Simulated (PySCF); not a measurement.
CH6ClFSi2, SMILES C[Si@@](F)([SiH3])Cl. Heavy atoms are numbered as in [CH3:1][Si@@:2]([F:3])([SiH3:4])[Cl:5]. Hydrogens are named by the atom that carries them.

Geometry: B3LYP-D3(BJ)/def2-SVP. The structure was generated by enumeration; whether it is a known compound was not checked.

Level of theory: r2SCAN/def2-TZVP (PySCF).

ESP charges are fitted to the potential on shells at 1.4 to 2.0 van der Waals radii. Atomic charges (e), one atom of each kind:

```tsv
atom	Mulliken	Löwdin	IAO	ESP fit	meta-Löwdin
C1 (CH3)	-0.47	-0.45	-0.77	-0.70	(withheld)
Si2	0.64	-0.24	1.13	0.57	(withheld)
F3	-0.32	-0.01	-0.53	-0.26	-0.50
Si4 (SiH3)	0.05	0.15	0.25	0.00	0.17
Cl5	-0.26	0.22	-0.33	-0.18	-0.31
H on C1	0.14	0.14	0.18	0.21	(withheld)
H on Si4	-0.01	-0.03	-0.09	-0.01	-0.06
```

Task: Some entries are withheld; supply them. (The exact figures need the calculation; the answer reports its results.)

Result: 
- C1 (CH3), meta-Löwdin: -0.63
- Si2, meta-Löwdin: 1.02
- H on C1, meta-Löwdin: 0.15

Task: Give the Mayer and Wiberg (Löwdin basis) orders of the bonds. (The exact figures need the calculation; the answer reports its results.)

Result: 
| bond | Mayer | Wiberg |
|---|---|---|
| C1–Si2 | 0.99 | 1.24 |
| Si2–F3 | 1.08 | 1.67 |
| Si2–Si4 | 0.94 | 1.08 |
| Si2–Cl5 | 1.12 | 1.77 |
